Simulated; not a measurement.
The mean radii <r> (bohr) of the occupied orbitals of an atom or ion are listed with their occupations. Method: scalar-relativistic Kohn-Sham, SCAN, spin-polarised, spherical densities, finite nucleus; meta-GGA in the generalised Kohn-Sham scheme; Fermi nuclear charge, rms radius of each element as measured or else 0.836 A^(1/3) + 0.57 fm; computed with a radial shooting solver on a logarithmic mesh with Libxc functionals.

| orbital | occ. | <r> |
|---|---|---|
| 1s up | 1 | 0.01456 |
| 1s down | 1 | 0.01456 |
| 2s up | 1 | 0.06118 |
| 2s down | 1 | 0.06118 |
| 2p up | 3 | 0.05639 |
| 2p down | 3 | 0.05639 |
| 3s up | 1 | 0.1577 |
| 3s down | 1 | 0.1577 |
| 3p up | 3 | 0.1610 |
| 3p down | 3 | 0.1610 |
| 3d up | 5 | 0.1464 |
| 3d down | 5 | 0.1464 |
| 4s up | 1 | 0.3437 |
| 4s down | 1 | 0.3437 |
| 4p up | 3 | 0.3682 |
| 4p down | 3 | 0.3682 |
| 4d up | 5 | 0.3840 |
| 4d down | 5 | 0.3840 |
| 4f up | 7 | 0.3876 |
| 4f down | 7 | 0.3875 |
| 5s up | 1 | 0.7318 |
| 5s down | 1 | 0.7329 |
| 5p down | 3 | 0.8233 |
| 5p up | 3 | 0.8230 |
| 5d up | 5 | 0.9849 |
| 5d down | 5 | 0.9798 |
| 6s up | 1 | 1.591 |
| 6s down | 1 | 1.572 |
| 6p up | 2 | 1.833 |

Name the element and its charge. Open shells, if any, are filled with parallel spins first.

Answer. Z = 88, radium, charge +6: Ra6+ in [Hg] 6p2. The 1s radius gives Z: for a bare nucleus <r> = (2 gamma + 1)/(2Z) with gamma = sqrt(1 - (Z/c)^2), 0.01439 bohr for Z = 88, and screening makes it slightly larger (0.01456 here). The occupations add up to 82, and the charge is Z minus that.

The calculation behind this needed 0.34 s on one thread (processor not recorded).
